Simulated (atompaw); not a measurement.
# Plane-wave convergence, PAW (atompaw) potential for francium

```json
{
 "Element": "francium (Fr)",
 "Generator": "atompaw 4.2.0.5",
 "Type": "PAW",
 "Functional": "LDA (PW92)",
 "Relativity": "scalar-relativistic",
 "Frozen core": "[Xe] 4f14 5d10",
 "Valence charge": "9",
 "Reference configuration": "6s2 6p6 6d0 7s0 7p0 (charge +1)",
 "Partial waves": "6s (bound): rc 2.55 bohr; 7s (bound, empty): rc 3.00 bohr; 6p (bound): rc 3.00 bohr; 7p (bound, empty): rc 3.00 bohr; 6d (bound, empty): rc 3.00 bohr; 6d channel at 1.75 Ry: rc 3.00 bohr",
 "Local potential": "bessel scheme, radius 2.20 bohr",
 "Core correction": "smooth core density matched at 2.45 bohr",
 "Augmentation charge": "besselshape compensation charge, radius 2.85 bohr; PAW radius 3.00 bohr; waves and projectors: custom polynom2 7 10 vanderbiltortho"
}
```

The pseudo-atom Hamiltonian at the reference potential is diagonalised in spherical Bessel functions j_l(qr) that vanish at 20 bohr, with q² up to the cutoff. All-electron valence levels (Ry): 6s -2.5025, 7s -0.4407, 6p -1.2941, 7p -0.2399, 6d -0.3043.

How do the lowest levels (Ry) of each channel move with the cutoff, and are there ghosts?

```tsv
cutoff (Ry)	s #1	s #2	s #3	p #1	p #2	p #3	d #1	f #1	f #2	Σ f·Δε (mRy)
8	-2.4918	-0.4396	-0.1364	-1.2835	-0.2379	-0.0811	-0.3007	-0.0520	0.0377	85.3
12	-2.4969	-0.4400	-0.1366	-1.2901	-0.2391	-0.0815	-0.3037	-0.0521	0.0375	35.4
21	-2.5016	-0.4405	-0.1368	-1.2933	-0.2397	-0.0817	-0.3041	-0.0521	0.0375	6.5
30	-2.5020	-0.4406	-0.1368	-1.2939	-0.2398	-0.0818	-0.3042	-0.0521	0.0375	2.5
45	-2.5024	-0.4407	-0.1368	-1.2940	-0.2398	-0.0818	-0.3042	-0.0521	0.0375	0.7
55	-2.5025	-0.4407	-0.1368	-1.2941	-0.2398	-0.0818	-0.3043	-0.0521	0.0375	0.4
400	-2.5025	-0.4407	-0.1368	-1.2941	-0.2398	-0.0818	-0.3043	-0.0521	0.0375	0.0
```

Result: no extra level below or beside the all-electron valence levels (s, p, d, f tested); 10 mRy is reached at 18 Ry and 1 mRy at 45 Ry.

The atompaw run behind this took 9.6 s on one thread (processor not recorded).
